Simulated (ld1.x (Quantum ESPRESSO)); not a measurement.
**Configuration tests for Ra (Z = 88) (TM)**

* Element: radium
* Generator: ld1.x (Quantum ESPRESSO) 7.5
* Type: norm-conserving Troullier–Martins (Kleinman–Bylander form)
* Functional: LDA (PZ)
* Relativity: scalar-relativistic
* Frozen core: [Rn]
* Valence charge: 2
* Reference configuration: 6d0 7s2 7p0
* Partial waves: 7s (bound): rc 3.50 bohr; 7p (bound, empty): rc 3.80 bohr; 6d (bound, empty): rc 4.20 bohr
* Local potential: the d channel
* Core correction: Bessel-smoothed model core inside 3.25 bohr

Energies are relative to the spin-unpolarised reference configuration 6d0 7s2 7p0; without spin polarisation the order of configurations can differ from experiment. Spin-polarised rows fill each open shell by Hund’s rule, majority spin first. Not all tests gave a result: 2 of 9 tests not solved or not reliable. Left out of the table: 6d0 7s1 7p0 (solver errors, printed error -2.5 eV); 6d0 7s1 7p0 (spin-polarised) (solver errors, printed error -2.2 eV).

Question: Give the all-electron excitation energy and the error of the potential for: 6d0 7s1.5 7p0; 6d0 7s1 7p1; 6d0 7s0 7p2; 6d0 7s0 7p1; 6d1 7s1 7p0; 6d1 7s0 7p0; 6d0 7s1.5 7p0 (spin-polarised).

Answer:

```csv
valence configuration,charge,ΔE all-electron (eV),error AE − PS (meV)
6d0 7s1.5 7p0,+0.5,2.255,-8.9
6d0 7s1 7p1,0,2.445,+2.4
6d0 7s0 7p2,0,5.077,+57
6d0 7s0 7p1,+1,8.831,+212
6d1 7s1 7p0,0,2.009,-20
6d1 7s0 7p0,+1,7.325,-20
6d0 7s1.5 7p0 (spin-polarised),+0.5,2.228,-8.7
```

Note: ghost state, extra bound levels that the all-electron valence spectrum of the same l lacks: s at -5.4 eV. A true bound ghost makes a file unfit for plane-wave use.

Time and hardware: the run behind this took 1.9 s of wall time on one thread (processor not recorded).
